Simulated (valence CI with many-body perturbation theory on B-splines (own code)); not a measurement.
The numbers below are computed, except where a source is named.
Sensitivity of CI+MBPT for Lv¹²⁺

Method: valence CI with perturbative core correlation (CI+MBPT): four valence electrons over a frozen Dirac-Fock core [Rn] 5f14, radial functions for each j: 6 s, 6 p, 5 d, 5 f, 1 g, with the one-electron correlation potential Σ1 (screened to all orders), the two-electron term Σ2, the three-electron term Σ3, Breit, model QED; selected single and double excitations, second order for the rest, scaled by the run's own slope (own B-spline code, finite nucleus).

No measured spectrum was set against this ion. As an estimate, terms of the open shell hold to 2 to 4 % of their energy, and close levels can change places. Only levels of the ground parity were solved; by the run's estimate the other parity begins above the list, which can be wrong where configurations are misplaced. The start configuration was taken from a lighter ion of the sequence.

The reference run has the lowest level (6d3/2^4) J=0 and an ionisation energy of 205.698 eV. Its largest variational space holds 9996 state functions.

Levels are named by their leading jj configuration (3d3/2^4 stands for four electrons in 3d with j = 3/2), which in mixed levels can hold well under half, so a name can repeat and another be missing. Letters in brackets count levels of one name in rising energy.

Changed runs:
A. Breit term on → off; scale of Σ1 1 → 0; scale of Σ2 1 → 0; three-electron term on → off
B. shift of the energy in Σ1 (hartree) 0 → -4.267
C. Davidson tolerance 2e-05 → 0.001; scale of Σ1 1 → 0; scale of Σ2 1 → 0; three-electron term on → off
D. scale of Σ1 1 → 0 (bad on purpose)

Excitation energies of the reference run in cm⁻¹, and shifts in cm⁻¹:

```tsv
Level	Reference	A	B	C	D
(6d3/2^3 6d5/2) J=1	49135	-2714	+762	-3380	-2974
(6d3/2^3 6d5/2) J=4	64685	-2491	+720	-3194	-3028
(6d3/2^3 6d5/2) J=2	64913	-2738	+776	-3476	-3245
(6d3/2^3 6d5/2) J=3	69415	-2490	+747	-3218	-3188
(6d3/2^2 6d5/2^2) J=0 [a]	109582	-6180	+1474	-7501	-5930
(6d3/2^2 6d5/2^2) J=2 [a]	110249	-5526	+1405	-6805	-5753
(6d3/2^2 6d5/2^2) J=4 [a]	113520	-5500	+1488	-6867	-6011
(6d3/2^2 6d5/2^2) J=3 [a]	114591	-5200	+1469	-6542	-5968
(6d3/2^2 6d5/2^2) J=5	120747	-5043	+1451	-6415	-5988
(6d3/2^2 6d5/2^2) J=1	123033	-6042	+1421	-7392	-6054
(6d3/2^2 6d5/2^2) J=6	125339	-5086	+1446	-6485	-6024
(6d3/2^2 6d5/2^2) J=3 [b]	128565	-5261	+1394	-6594	-5952
Ionisation energy (eV)	205.698	-3.088	-1.078	-3.201	-2.143
```

Time and hardware: 5 timed runs behind this took 65 to 77 s of wall time each (median 66 s), on one thread of Arm Neoverse V2. The hosts were shared with other jobs.
